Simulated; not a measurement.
Reactions of `C[Si](F)(F)[SiH3]`.

Calculated with an electronic-structure code (gas phase, PBE0-D4/def2-TZVP geometries, no zero-point term in ΔE). CCSD(T)/CBS is the MP2 limit (def2-TZVPP, def2-QZVPP) plus CCSD(T) − MP2 in def2-TZVPP, frozen cores. This one scheme is used for every species, atoms too. Functionals use def2-TZVPP. Open shells (•) are unrestricted, without spin–orbit coupling. Spin–orbit coupling would lower the free atoms: a little for C, F, Si. Bonds to Ge are less sure, by a few kJ/mol each and by 10 to 20 or more in all where they break to atoms, as the def2 sets lack core-valence functions. Scalar relativity is left out up to krypton. Each species was taken in one conformer, which may not be the lowest.

| reaction | ωB97M-V (kcal/mol) | CCSD/CBS(def2) (kcal/mol) | HF/CBS(def2) (kcal/mol) | PBE0-D4 (kcal/mol) | CCSD(T)/CBS(def2) (kcal/mol) |
| --- | --- | --- | --- | --- | --- |
| `C[Si](F)(F)[SiH3]` + `[OH][AlH2]` → `C[Si](F)(F)[O][AlH2]` + SiH₄ | -39.2 | -39.8 | -46.8 | -34.8 | -38.8 |
| `C[Si](F)(F)[SiH3]` → `FC[SiH2][SiH2]F` | 66.8 | 68.1 | 67.1 | 65.5 | 68.0 |
| `C[Si](F)(F)[SiH3]` + `[SiH3][C]1=[CH][GeH2]1` → `C[Si](F)([SiH3])[SiH3]` + `F[C]1=[CH][GeH2]1` | 61.9 | 65.4 | 67.6 | 56.5 | 64.5 |
| `C[Si](F)(F)[SiH3]` → C• + 2 F• + 6 H• + 2 Si• | 960.2 | 952.5 | 735.9 | 950.8 | 962.9 |
| `C[Si](F)(F)[SiH3]` + H₂ → `C[SiH](F)F` + SiH₄ | -8.5 | -9.0 | -15.5 | -5.4 | -7.8 |
| `C[Si](F)(F)[SiH3]` + `BN[SiH2]Cl` → `BN([SiH3])[SiH2]Cl` + `C[SiH](F)F` | -12.7 | -13.0 | -15.0 | -8.7 | -12.8 |
| `C[Si](F)(F)[SiH3]` + `C=C(F)BO` → `O[Si](F)(F)[SiH3]` + `C=C(F)BC` | 7.6 | 6.5 | 4.7 | 8.2 | 6.9 |
| `C[Si](F)(F)[SiH3]` + H₂O → `C[Si](O)(F)[SiH3]` + H–F | 10.5 | 10.6 | 12.2 | 10.0 | 10.3 |
| `C[Si](F)(F)[SiH3]` + BH₃ → `B[Si](C)(F)[SiH3]` + H–F | 42.2 | 41.6 | 49.3 | 37.2 | 40.6 |
| `C[Si](F)(F)[SiH3]` + `FBN[SiH3]` → `FBN([SiH3])[SiH3]` + `C[SiH](F)F` | -14.1 | -14.2 | -16.2 | -10.0 | -14.1 |

Largest T1 diagnostic: 0.014, for `C=C(F)BO`.

Wall times of runs on species here (2 to 14 atoms): PBE0-D4/def2-TZVPP single point (22 runs), 0.05 to 5.5 s each on 2 to 4 threads, plus one NVIDIA H100 GPU for one of the runs; PBE0-D4/def2-TZVP vibrational analysis (18 runs), 0.15 s to 3.8 min each on 2 to 4 threads, plus one NVIDIA H100 GPU for one of the runs. They ran on various AMD EPYC, Arm Neoverse and Intel Xeon processors (where recorded). Some hosts and some GPUs were shared with other jobs. The program was a development build.
